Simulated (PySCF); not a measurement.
Ga(PH2)3 (GaH6P3), SMILES [PH2][Ga]([PH2])[PH2]. Atoms are numbered in the order given.

```xyz
10

Ga     0.0180     0.0041     0.0000
P     -0.1276     1.1567    -2.0109
H      0.8561     2.1310    -1.6606
H      0.7917     0.3013    -2.6915
P      0.1112    -2.3176     0.0000
H     -0.8451    -2.4642     1.0509
H     -0.8451    -2.4642    -1.0509
P     -0.1276     1.1567     2.0109
H      0.7917     0.3013     2.6915
H      0.8561     2.1310     1.6606
```

The structure is a stationary point at PBE0-D3(BJ)/def2-SVP. The structure was generated by enumeration; whether it is a known compound was not checked. Other conformers were not sampled.

All values below come from M06-2X/def2-TZVP (PySCF).

ESP charges are fitted to the potential on shells at 1.4 to 2.0 van der Waals radii. Atomic charges (e):

```
atom  meta-Löwdin    IAO     ESP fit  Mulliken  Löwdin
----  -----------  -----  ----------  --------  ------
Ga1          0.40   0.42  (withheld)      0.38   -0.26
P2          -0.18  -0.13  (withheld)     -0.30    0.02
H3           0.02   0.00  (withheld)      0.08    0.03
H4           0.02   0.00  (withheld)      0.09    0.03
P5          -0.18  -0.14  (withheld)     -0.30    0.02
H6           0.02   0.00  (withheld)      0.09    0.03
H7           0.02   0.00  (withheld)      0.09    0.03
P8          -0.18  -0.13  (withheld)     -0.30    0.02
H9           0.02   0.00  (withheld)      0.09    0.03
H10          0.02   0.00  (withheld)      0.08    0.03
```

**Question.** Fill in the missing entries. (The exact figures need the calculation; the answer reports its results.)

**Answer.** 
- Ga1, ESP fit: 0.47
- P2, ESP fit: -0.29
- H3, ESP fit: 0.06
- H4, ESP fit: 0.08
- P5, ESP fit: -0.35
- H6, ESP fit: 0.09
- H7, ESP fit: 0.09
- P8, ESP fit: -0.29
- H9, ESP fit: 0.08
- H10, ESP fit: 0.06
